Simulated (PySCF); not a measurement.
CH$_{3}$, charge +1, singlet, geometry from GFN2-xTB (a state made from the parent by changing its charge). Base run: PBE/def2-SV(P) (PySCF).

Here is a job for PySCF.
```python
from pyscf import gto, scf, dft

mol = gto.M(
    atom='''
C     0.000000    0.000000    0.000000
H     1.080145   -0.221601    0.001602
H    -0.731980   -0.824630   -0.003806
H    -0.348166    1.046231    0.002204
''',
    basis='def2-sv(p)',
    charge=1,
    spin=0,
    verbose=4,
)

mf = dft.RKS(mol)
mf.xc = 'pbe'
mf.kernel()
mf.analyze()
```

Variants of this job, named by their change:

| change | basis functions | E (Eh) | HOMO (eV) | HOMO-LUMO gap (eV) |
|---|---|---|---|---|
| base | 20 | -39.36699 | -20.00 | 5.50 |
| basis = jorge-DZP-DKH; relativity = none | 30 | -39.40329 | -19.88 | 5.37 |
| basis = jorge-DZP-DKH; relativity = spin-free X2C; nucleus = Gaussian (with nucmod='G') | 30 | -39.41869 | -19.88 | 5.37 |
| basis = x2c-SVPall; relativity = spin-free X2C; nucleus = Gaussian (with nucmod='G') | 29 | -39.38951 | -19.91 | 5.41 |
| basis = cc-pVTZ-DK; relativity = spin-free X2C; nucleus = Gaussian (with nucmod='G') | 72 | -39.43621 | -19.89 | 5.43 |
| basis = x2c-SVPall; relativity = none | 29 | -39.37482 | -19.92 | 5.41 |
| basis = cc-pVTZ-DK; relativity = none | 72 | -39.42063 | -19.89 | 5.43 |
| basis = jorge-DZP-DKH; relativity = spin-free X2C | 30 | -39.41869 | -19.88 | 5.37 |
| basis = x2c-SVPall; relativity = spin-free X2C | 29 | -39.38951 | -19.91 | 5.41 |
| basis = cc-pVTZ-DK; relativity = spin-free X2C | 72 | -39.43621 | -19.89 | 5.43 |

Absolute energies of different levels of theory aren't comparable as measures of quality.

Basis sets contracted for a relativistic Hamiltonian are a mismatch without it, so the rows without relativity aren't non-relativistic limits. No row has spin-orbit coupling; sets with core potentials leave out the core electrons.
